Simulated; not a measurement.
```yaml
crystal:
  periodic: [false, false, false]
  atoms:
    - {symbol: In, position_ang: [-0.217773, -0.381394, 1.947333]}
    - {symbol: Cl, position_ang: [-1.066240, -2.502133, 1.376474]}
    - {symbol: Cl, position_ang: [-0.186251, 0.359782, 4.162790]}
    - {symbol: N, position_ang: [-1.526202, 1.018241, 0.794043]}
    - {symbol: C, position_ang: [-2.953834, 0.685850, 0.973494]}
    - {symbol: In, position_ang: [-0.877034, 1.348071, -1.254329]}
    - {symbol: Cl, position_ang: [-2.817802, 1.555204, -2.613806]}
    - {symbol: Cl, position_ang: [0.738056, 3.081747, -1.013408]}
    - {symbol: N, position_ang: [0.239158, -0.490134, -1.999886]}
    - {symbol: C, position_ang: [-0.738112, -1.599328, -2.257285]}
    - {symbol: In, position_ang: [2.020279, -1.017698, -0.890244]}
    - {symbol: Cl, position_ang: [2.298579, -3.298220, -0.796260]}
    - {symbol: Cl, position_ang: [3.771701, 0.363608, -1.880611]}
    - {symbol: N, position_ang: [1.876270, -0.365277, 1.167643]}
    - {symbol: C, position_ang: [2.592342, 0.967988, 1.542088]}
    - {symbol: H, position_ang: [-1.339219, 1.982553, 1.234390]}
    - {symbol: H, position_ang: [-3.257710, 0.765426, 2.009675]}
    - {symbol: H, position_ang: [-3.118665, -0.372549, 0.692902]}
    - {symbol: H, position_ang: [-3.617678, 1.274788, 0.301908]}
    - {symbol: H, position_ang: [0.603845, -0.138772, -2.943913]}
    - {symbol: H, position_ang: [-0.107109, -2.460549, -2.768072]}
    - {symbol: H, position_ang: [-1.505533, -1.361612, -2.979013]}
    - {symbol: H, position_ang: [-1.058157, -1.995640, -1.302234]}
    - {symbol: H, position_ang: [2.254864, -1.088413, 1.665658]}
    - {symbol: H, position_ang: [2.081203, 1.783110, 0.952826]}
    - {symbol: H, position_ang: [3.656612, 0.916700, 1.229788]}
    - {symbol: H, position_ang: [2.468846, 1.120515, 2.668739]}
basis:
  gaussian: {orbitals: def2-mTZVP}
hamiltonian: {xc: {name: wB97M-V}}
accuracy: high
scf: {omitted_lower_state_checks: [starts]}
output: {forces: true}
```

```sh
$ dft run in.yaml --threads 2 --pin off --events-out ev --progress --plain --max-ram 22528MiB --backend cuda --devices 0, --max-vram 18GiB
```

Output, abridged:

```
Functional definition: wB97M-V
8096 factors; integrals over basis functions are off by at most 1.9e-7 eV
1251 factors; integrals over basis functions are off by at most 2.1e-9 eV
mean field evaluation 1: about -98425.4938 eV, gradient 7.9e1 eV
mean field evaluation 2: about -98426.6341 eV, gradient 7.9e1 eV
mean field evaluation 4: about -98438.7866 eV, gradient 3.8e0 eV
mean field evaluation 8: about -98439.1056 eV, gradient 3.0e-1 eV
mean field evaluation 16: about -98439.1058 eV, gradient 3.9e-4 eV
mean field -98439.10582352 eV, -3617.5704145918 hartree, gradient 2.0e-8 eV, S^2 0.000000; 0 other end points of the search recorded, 0 dependent functions left out
reference -98439.10583508 eV, -3617.5704150168 hartree; 108, 108 occupied and 282, 282 virtual orbitals, 8096 factors
Total energy: -98439.10583508 eV, -3617.5704150168 hartree
Atom 0 at    -0.217773    -0.381394     1.947333 Å, force     0.161739     0.242446    -0.444314 eV/Å
Atom 1 at    -1.066240    -2.502133     1.376474 Å, force     0.050355     0.091660     0.000095 eV/Å
Atom 2 at    -0.186251     0.359782     4.162790 Å, force     0.004592     0.046015    -0.002343 eV/Å
Atom 3 at    -1.526202     1.018241     0.794043 Å, force     1.196434     1.611766     0.899832 eV/Å
Atom 4 at    -2.953834     0.685850     0.973494 Å, force    -0.716162    -0.728644    -0.888457 eV/Å
Atom 5 at    -0.877034     1.348071    -1.254329 Å, force     0.203181    -0.401833    -0.454660 eV/Å
Atom 6 at    -2.817802     1.555204    -2.613806 Å, force     0.429033    -0.055760     0.267762 eV/Å
Atom 7 at     0.738056     3.081747    -1.013408 Å, force    -0.327118    -0.338869    -0.038672 eV/Å
Atom 8 at     0.239158    -0.490134    -1.999886 Å, force    -0.443074     1.670707    -1.269720 eV/Å
Atom 9 at    -0.738112    -1.599328    -2.257285 Å, force     2.922534    -2.042553    -1.232610 eV/Å
Atom 10 at     2.020279    -1.017698    -0.890244 Å, force     0.788180     1.099852    -0.476681 eV/Å
Atom 11 at     2.298579    -3.298220    -0.796260 Å, force     0.039415    -0.570085     0.006992 eV/Å
Atom 12 at     3.771701     0.363608    -1.880611 Å, force    -0.734242    -0.537207     0.360712 eV/Å
Atom 13 at     1.876270    -0.365277     1.167643 Å, force    -1.753642     3.616760    -1.211744 eV/Å
Atom 14 at     2.592342     0.967988     1.542088 Å, force    -0.895110    -0.595773     0.144976 eV/Å
Atom 15 at    -1.339219     1.982553     1.234390 Å, force    -0.438562    -1.734701    -0.721078 eV/Å
Atom 16 at    -3.257710     0.765426     2.009675 Å, force    -0.094488     0.278219     0.205986 eV/Å
Atom 17 at    -3.118665    -0.372549     0.692902 Å, force     0.172712     0.468361     0.079121 eV/Å
Atom 18 at    -3.617678     1.274788     0.301908 Å, force     0.457882    -0.163883     0.612796 eV/Å
Atom 19 at     0.603845    -0.138772    -2.943913 Å, force    -0.553763    -0.662114     1.578508 eV/Å
Atom 20 at    -0.107109    -2.460549    -2.768072 Å, force    -1.393657     1.390889     1.044012 eV/Å
Atom 21 at    -1.505533    -1.361612    -2.979013 Å, force    -0.446591     0.390340     0.264696 eV/Å
Atom 22 at    -1.058157    -1.995640    -1.302234 Å, force    -0.520200     0.012837    -0.066005 eV/Å
Atom 23 at     2.254864    -1.088413     1.665658 Å, force     1.592349    -2.380495     1.799475 eV/Å
Atom 24 at     2.081203     1.783110     0.952826 Å, force     0.676833    -0.784208     0.820794 eV/Å
Atom 25 at     3.656612     0.916700     1.229788 Å, force    -0.704836     0.084745     0.342963 eV/Å
Atom 26 at     2.468846     1.120515     2.668739 Å, force     0.326208    -0.008472    -1.622435 eV/Å
Dipole moment:    -0.521450     0.144683     0.268117 e Å
Checks for a lower state left out: starts
```

Run time 46 s (2 threads of AMD EPYC 7R13 on a shared host and a share (18 GiB) of an NVIDIA H100 80GB HBM3), peak host memory 3.6 GiB.

In the def2 sets In takes a core potential; there is no spin–orbit coupling.
